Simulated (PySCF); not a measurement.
Level of theory: B3LYP-D3(BJ)/def2-TZVP (PySCF 2.14.0). Gas-phase values, no solvent. B3LYP has the VWN-RPA correlation part, as in Gaussian. Delta-SCF ions had no search for a lower state. Excitations are Tamm–Dancoff values on a coarser integration grid. The basis has no diffuse functions, so Rydberg states are missing or too high.

Reference species (SMILES): `NC#C[SiH3]` (neutral, multiplicity 1).

```json
{
  "vertical ionisation energy (Delta-SCF)": "8.75 eV",
  "S1 oscillator strength": "0.000",
  "T1 excitation (TDA)": "4.63 eV"
}
```

Changed species: `CN=C=[SiH2]`.

Problem. What does the change do to the vertical ionisation energy (Delta-SCF), S1 oscillator strength and T1 excitation (TDA)?

Solution. the vertical ionisation energy (Delta-SCF) falls by 1.19 eV, to 7.56 eV; the S1 oscillator strength is nearly the same; the T1 excitation (TDA) drops by 1.80 eV, to 2.83 eV.
